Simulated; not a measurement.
The krypton ion Kr+, configuration [Ar] 3d10 4s1 4p5 5s1 (not the ground configuration). All-electron calculation, scalar-relativistic Kohn-Sham, LDA (Slater exchange, Perdew-Wang correlation), spin-unpolarised, spherical densities, point nucleus. Program: a radial shooting solver on a logarithmic mesh with Libxc functionals.

X-ray form factor f0, the Fourier transform of the density (f0(0) = 35):

sin(theta)/lambda (1/angstrom)  f0 (electrons)
0.05                                    34.218
0.1                                     32.402
0.15                                    30.319
0.2                                     28.269
0.25                                    26.323
0.3                                     24.528
0.4                                     21.444
0.5                                     18.859
0.6                                     16.555
0.8                                     12.623
1                                        9.759
1.25                                     7.578
1.5                                      6.386
2                                        5.054

Cost: the calculation behind this needed 0.1 s of wall time on one thread (processor not recorded).
